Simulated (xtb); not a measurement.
Al(H)(Me)(Et) (C₃H₉Al), SMILES C[CH2][AlH][CH3]. All values are semi-empirical tight-binding results from xtb (GFN2-xTB unless named), good for trends rather than for accurate numbers. Coordinates come from a GFN2-xTB optimisation. The structure was generated by enumeration; whether it is a known compound was not checked. Other conformers were not sampled.

Optimised geometry:

```xyz
13

Al     0.0079    -0.1454     0.6501
H     -0.4239    -1.6059     0.9616
C      0.5443     1.0005     2.1838
H      1.6063     1.2723     2.1748
H      0.3646     0.4811     3.1335
H     -0.0080     1.9464     2.2338
C     -0.0652     0.3043    -1.3046
C     -0.4785    -0.9785    -2.0489
H      0.8899     0.6639    -1.7135
H     -0.7856     1.1009    -1.5423
H     -1.4309    -1.3501    -1.6661
H      0.2624    -1.7641    -1.8926
H     -0.5811    -0.8114    -3.1216
```
Charge 0, spin multiplicity 1.

For metal compounds this method's bond lengths and energies can be far off.

### Question
Estimate the properties. (Estimate from the structure and the level; the computed values follow.)

### Answer

```json
{
 "orbital_gap": "4.48 eV",
 "zero_point_energy": "64.2 kcal/mol",
 "G − E(el) at 298.15 K (modified RRHO)": "44.3 kcal/mol"
}
```

Computed atomic charges and the Wiberg bond orders between heavy atoms:
charges (e) Al1 0.30, H2 -0.17, C3 -0.22, H4 0.05, H5 0.06, H6 0.05, C7 -0.16, C8 -0.09, H9 0.04, H10 0.04, H11 0.04, H12 0.04, H13 0.03. Bond orders Al1–C3 1.05, Al1–C7 0.99, C7–C8 0.99.
